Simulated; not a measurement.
A set of 12 reactions (group exchange), with CCSD(T)/CBS values in kJ/mol:

```json
{"reaction": "`OCC(F)[SiH3]` + `C#N` → `N#CC(F)CO` + SiH₄", "ΔE": "5.2"}
{"reaction": "`FBO[SiH3]` + `[SiH3]C1CCC1` → `[SiH3]BO[SiH3]` + `FC1CCC1`", "ΔE": "232.7"}
{"reaction": "`CNB(F)[SiH3]` + `C[SiH3]` → `FB([SiH3])C[SiH3]` + CH₃NH₂", "ΔE": "122.0"}
{"reaction": "`[AlH2][NH][SiH2][SiH3]` + `BC=S` → `[SiH3][SiH2]BC=S` + `[NH2][AlH2]`", "ΔE": "44.2"}
{"reaction": "`CC(F)[SiH2]F` + `C=N` → `CC(F)C=N` + `F[SiH3]`", "ΔE": "-12.4"}
{"reaction": "`C[SiH](O)O[Si](C)(O)O` + SiH₄ → `C[Si](O)(O)[SiH3]` + `C[SiH](O)O`", "ΔE": "155.8"}
{"reaction": "`O=CC[SiH](O)Cl` + `O[SiH2]F` → `O[Si@H](Cl)C[Si@@H](O)F` + `C=O`", "ΔE": "-34.0"}
{"reaction": "`FC[CH](Cl)[GeH3]` + `CCBr` → `[GeH3][CH2]CBr` + `FCCCl`", "ΔE": "-4.0"}
{"reaction": "`NCBO` + `FCCCCl` → `NCBCl` + `OCCCF`", "ΔE": "85.8"}
{"reaction": "`[OH][GeH]([OH])[Cl]` + `C/C=C/CCl` → `[OH][GeH]([Cl])[CH2]Cl` + `C/C=C/O`", "ΔE": "98.9"}
{"reaction": "`CCC(O)CC` + `CCC(C)CC` → `CCC(C)(CC)CC` + `CCCO`", "ΔE": "9.7"}
{"reaction": "`[F][GeH]([AlH2])[SiH3]` + `C#CSC` → `CSC#[C][AlH2]` + `[F][GeH2][SiH3]`", "ΔE": "-48.2"}
```

Isolated molecules relaxed with PBE0-D4/def2-TZVP; ΔE leaves out vibrations. CBS: MP2 limit from def2 TZ/QZ plus the TZ coupled-cluster correction, frozen cores. This one scheme is used for every species. Double bonds are as drawn, so ΔE can hold a change between cis and trans. Functionals use def2-TZVPP. B3LYP here is the variant with VWN-RPA as its local correlation; programs differ in this. For Br, Ge outer-core shells are correlated without core-valence functions, which leaves a few kJ/mol of doubt a bond. Scalar relativity is left out up to krypton. Each species was taken in one conformer, which may not be the lowest. Close contacts that the SMILES don't draw, and that count in the energies: S···B 2.17 Å in `BC=S`; S···B 2.18 Å in `[SiH3][SiH2]BC=S`.

(1) Give the mean, mean absolute and largest difference (level minus CCSD(T)/CBS, kJ/mol) for: PBE-D4, r2SCAN-D4, PBE0-D4, ωB97X-V, r2SCAN, B3LYP, HF/def2-TZVPP, MP2/def2-TZVPP, CCSD/def2-TZVPP, CCSD(T)/def2-TZVPP, HF/def2-QZVPP, MP2/def2-QZVPP, SCS-MP2/def2-QZVPP, HF/CBS(def2). (Estimate.)

The largest T1 diagnostic in the set is 0.021, for `BC=S` (customary mark 0.02).

CCSD(T)/CBS is a level of theory with its own doubt, and the functionals carry their triple-zeta basis error, so these figures describe this set and don't rank the functionals.

Results:

(1) The program gave:
```json
{"level": "PBE-D4", "mean": "-5.8", "mean absolute": "8.9", "largest": "-26.7"}
{"level": "r2SCAN-D4", "mean": "-2.5", "mean absolute": "4.5", "largest": "-8.7"}
{"level": "PBE0-D4", "mean": "-4.2", "mean absolute": "6.1", "largest": "-15.2"}
{"level": "ωB97X-V", "mean": "-1.8", "mean absolute": "3.2", "largest": "-11.2"}
{"level": "r2SCAN", "mean": "-2.5", "mean absolute": "5.2", "largest": "-8.0"}
{"level": "B3LYP", "mean": "-0.5", "mean absolute": "6.5", "largest": "15.3"}
{"level": "HF/def2-TZVPP", "mean": "2.9", "mean absolute": "12.6", "largest": "24.8"}
{"level": "MP2/def2-TZVPP", "mean": "0.9", "mean absolute": "5.0", "largest": "15.3"}
{"level": "CCSD/def2-TZVPP", "mean": "0.0", "mean absolute": "2.8", "largest": "-5.9"}
{"level": "CCSD(T)/def2-TZVPP", "mean": "-0.7", "mean absolute": "1.7", "largest": "-5.3"}
{"level": "HF/def2-QZVPP", "mean": "3.3", "mean absolute": "12.9", "largest": "26.8"}
{"level": "MP2/def2-QZVPP", "mean": "1.5", "mean absolute": "4.4", "largest": "16.3"}
{"level": "SCS-MP2/def2-QZVPP", "mean": "1.8", "mean absolute": "4.4", "largest": "8.7"}
{"level": "HF/CBS(def2)", "mean": "3.4", "mean absolute": "12.9", "largest": "27.1"}
```

Wall times of runs on species here (3 to 26 atoms): PBE-D4/def2-TZVPP single point (47 runs), 0.35 to 6 s each on 2 to 6 threads, plus one NVIDIA H100 GPU for 6 of the runs; r2SCAN-D4/def2-TZVPP single point (47 runs), 0.6 to 9 s each on 2 to 6 threads, plus one NVIDIA H100 GPU for 6 of the runs; wB97X-V/def2-TZVPP single point (47 runs), 0.85 to 15 s each on 2 to 6 threads, plus one NVIDIA H100 GPU for 6 of the runs; MP2/def2-QZVPP single point (36 runs), 4.2 to 47 s each on 2 to 6 threads, plus one NVIDIA H100 GPU for 8 of the runs; PBE0-D4/def2-TZVP relaxation (47 runs), 1.3 s to 3.8 min each on 2 to 6 threads, plus one NVIDIA H100 GPU for 8 of the runs; PBE0-D4/def2-TZVP vibrational analysis (24 runs), 3.6 s to 5.5 min each on 2 to 4 threads. They ran on various AMD EPYC, Arm Neoverse and Intel Xeon processors (where recorded). Some hosts and some GPUs were shared with other jobs. The program was a development build.
